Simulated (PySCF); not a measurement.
Isomers of C7H11PS, one GFN2-xTB conformer each. Single-point energies are computed at PBE0/pcSseg-1 (PySCF, gas phase, no added dispersion term), electronic only.

| SMILES | GFN2-xTB relative energy (kJ/mol) |
| --- | --- |
| CC(C)(C)c1pccs1 | 9.1 |
| C#CCP1CCSCC1 | 160.3 |
| C#CC[P@](=S)(C=C)CC | 161.0 |
| CC#CP1CCSCC1 | 132.6 |
| CC(C)(C)c1cpcs1 | 10.7 |
| Cc1csc(C(C)C)p1 | 7.5 |
| Cc1scpc1C(C)C | 5.9 |
| C=C[C@@H]1C[P@@H](=S)[C@@H]1C=C | 93.2 |
| C[C@H]1C=C[P@@](C)(=S)C=C1 | 0.0 |

Conformers: `[CH:1]#[C:2][CH2:3][P:4]1[CH2:5][CH2:6][S:7][CH2:8][CH2:9]1` with C2–C3–P4–C5 -75°, C3–P4–C5–C6 -163°, P4–C5–C6–S7 72°, C5–C6–S7–C8 -62°, C6–S7–C8–C9 63°; `[CH:1]#[C:2][CH2:3][P@:4](=[S:5])([CH:6]=[CH2:7])[CH2:8][CH3:9]` with C2–C3–P4–S5 179°, C3–P4–C6–C7 128°, C3–P4–C8–C9 177°; `[CH3:1][C:2]#[C:3][P:4]1[CH2:5][CH2:6][S:7][CH2:8][CH2:9]1` with C3–P4–C5–C6 -163°, P4–C5–C6–S7 72°, C5–C6–S7–C8 -62°, C6–S7–C8–C9 62°; `[CH3:1][c:2]1[cH:3][s:4][c:5]([CH:6]([CH3:7])[CH3:8])[p:9]1` with S4–C5–C6–C7 62°; `[CH3:1][c:2]1[s:3][cH:4][p:5][c:6]1[CH:7]([CH3:8])[CH3:9]` with P5–C6–C7–C8 81°; `[CH2:1]=[CH:2][C@@H:3]1[CH2:4][P@@H:5](=[S:6])[C@@H:7]1[CH:8]=[CH2:9]` with C1–C2–C3–C4 -127°, P5–C7–C8–C9 23°, C2–C3–C4–P5 -99°, C3–C4–P5–S6 -139°, C4–P5–C7–C8 138°, C2–C3–C7–P5 99°; `[CH3:1][C@H:2]1[CH:3]=[CH:4][P@@:5]([CH3:6])(=[S:7])[CH:8]=[CH:9]1` with C1–C2–C3–C4 93°, C3–C4–P5–C6 137°, C4–P5–C8–C9 -27°, C1–C2–C9–C8 -93°.

Question: What does PBE0/pcSseg-1 give for the same structures?

Answer: 
| SMILES | PBE0/pcSseg-1 E (Eh) | PBE0/pcSseg-1 (kJ/mol) | GFN2-xTB (kJ/mol) | point group |
| --- | --- | --- | --- | --- |
| Cc1csc(C(C)C)p1 | -1012.24147 | 0.0 | 7.5 | Cs |
| C[C@H]1C=C[P@@](C)(=S)C=C1 | -1012.24053 | 2.5 | 0.0 | Cs |
| Cc1scpc1C(C)C | -1012.23987 | 4.2 | 5.9 | C1 |
| CC(C)(C)c1cpcs1 | -1012.23924 | 5.9 | 10.7 | near Cs |
| CC(C)(C)c1pccs1 | -1012.23842 | 8.0 | 9.1 | Cs |
| C=C[C@@H]1C[P@@H](=S)[C@@H]1C=C | -1012.19043 | 134.0 | 93.2 | C1 |
| CC#CP1CCSCC1 | -1012.18776 | 141.0 | 132.6 | – |
| C#CC[P@](=S)(C=C)CC | -1012.18033 | 160.5 | 161.0 | C1 |
| C#CCP1CCSCC1 | -1012.17391 | 177.4 | 160.3 | C1 |

GFN2-xTB puts C[C@H]1C=C[P@@](C)(=S)C=C1 lowest instead; measured from each level's own lowest isomer, the values differ by up to 40.8 kJ/mol (C=C[C@@H]1C[P@@H](=S)[C@@H]1C=C: 93.2 against 134.0). As drawn, the lowest has an aromatic ring, which the highest lacks; the highest has a C≡C bond, which the lowest lacks. Neighbours about 10 kJ/mol apart or less (Cc1csc(C(C)C)p1 and C[C@H]1C=C[P@@](C)(=S)C=C1; C[C@H]1C=C[P@@](C)(=S)C=C1 and Cc1scpc1C(C)C; Cc1scpc1C(C)C and CC(C)(C)c1cpcs1; CC(C)(C)c1cpcs1 and CC(C)(C)c1pccs1; others) can change places with a better method, another conformer or zero-point energy.

Question: Which frontier levels, dipoles and rotational constants go with these structures?

Answer: 
| SMILES | HOMO (eV, PBE0/pcSseg-1) | LUMO (eV) | dipole (D) | A, B, C (MHz) |
| --- | --- | --- | --- | --- |
| Cc1csc(C(C)C)p1 | -6.63 | -1.12 | 0.77 | 2334, 808.7, 692.0 |
| C[C@H]1C=C[P@@](C)(=S)C=C1 | -6.22 | -0.91 | 4.74 | 1819, 973.5, 869.3 |
| Cc1scpc1C(C)C | -6.67 | -1.14 | 1.88 | 1768, 1002, 729.6 |
| CC(C)(C)c1cpcs1 | -6.70 | -1.22 | 2.07 | 2182, 869.8, 719.5 |
| CC(C)(C)c1pccs1 | -6.71 | -1.17 | 1.06 | 1947, 1029, 788.8 |
| C=C[C@@H]1C[P@@H](=S)[C@@H]1C=C | -6.64 | -0.27 | 4.48 | 1953, 815.5, 626.9 |
| CC#CP1CCSCC1 | -6.33 | 0.27 | 1.89 | 2664, 580.2, 545.4 |
| C#CC[P@](=S)(C=C)CC | -6.56 | -0.80 | 3.94 | 1419, 865.6, 832.0 |
| C#CCP1CCSCC1 | -6.46 | 0.56 | 0.77 | 2772, 665.1, 578.5 |

Time and hardware: 9 timed runs behind this (PBE0/pcSseg-1 NMR shielding; inputs of 20 atoms) took 37 s to 2.4 min of wall time each (median 47 s), on one thread of Arm Neoverse V1 or Arm Neoverse V2 (where recorded). Some hosts were shared with other jobs, which can slow a run.
